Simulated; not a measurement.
Species: Fm58+. Configuration: [Kr] 4d6 (the NIST ground configuration).

All-electron calculation, scalar-relativistic Kohn-Sham, PBEsol, spin-polarised, spherical densities, finite nucleus; open shells are filled with parallel spins first (spin-orbit coupling, left out, can overturn this in heavy ions); Fermi nuclear charge, rms radius 5.89 fm (estimated from 0.836 A^(1/3) + 0.57 fm). Program: a radial shooting solver on a logarithmic mesh with Libxc functionals.

Energy parts (eV):
total: -872712.16
kinetic: 1081207.31
electron-nucleus: -2106887.10
Hartree: 164075.53
exchange-correlation: -11107.90

Orbitals (lengths in bohr, moments of r in powers of bohr; <r^-3> diverges for s and p1/2; r(max) is where P^2 peaks):
orbital	occ.	eigenvalue (eV)	<r^-3>	<r^4>	r(max)
1s up	1	-145738.9	-	1.240e-07	0.006922
1s down	1	-145738.7	-	1.240e-07	0.006922
2s up	1	-30761.27	-	0.00001621	0.04226
2s down	1	-30754.75	-	0.00001621	0.04226
2p up	3	-25364.51	68340	0.00001619	0.03708
2p down	3	-25358.66	68370	0.00001619	0.03707
3s up	1	-10269.80	-	0.0005469	0.1199
3s down	1	-10266.04	-	0.0005461	0.1199
3p up	3	-8787.471	17600	0.0006855	0.1245
3p down	3	-8783.338	17610	0.0006838	0.1245
3d up	5	-7691.814	1802	0.0005228	0.1020
3d down	5	-7685.956	1801	0.0005218	0.1021
4s up	1	-4709.733	-	0.008175	0.2563
4s down	1	-4694.488	-	0.008185	0.2562
4p up	3	-4174.515	5942	0.01068	0.2734
4p down	3	-4159.570	5932	0.01071	0.2733
4d up	5	-3740.087	601.6	0.01108	0.2692
4d down	1	-3725.014	601.2	0.01112	0.2692

The highest occupied level is 4d down at -3725.0 eV. For comparison, the ionisation energy in NIST's Atomic Spectra Database is 3730 eV (theoretical). In exact Kohn-Sham theory the highest level is minus the ionisation energy, but local and semilocal functionals leave it too shallow, through self-interaction and a potential that decays too fast; potentials with the right tail come closer. The density falls to 0.001 e/bohr^3 at r = 0.78 bohr.

Run time: the run behind this needed 0.19 s of wall time on one thread (processor not recorded).
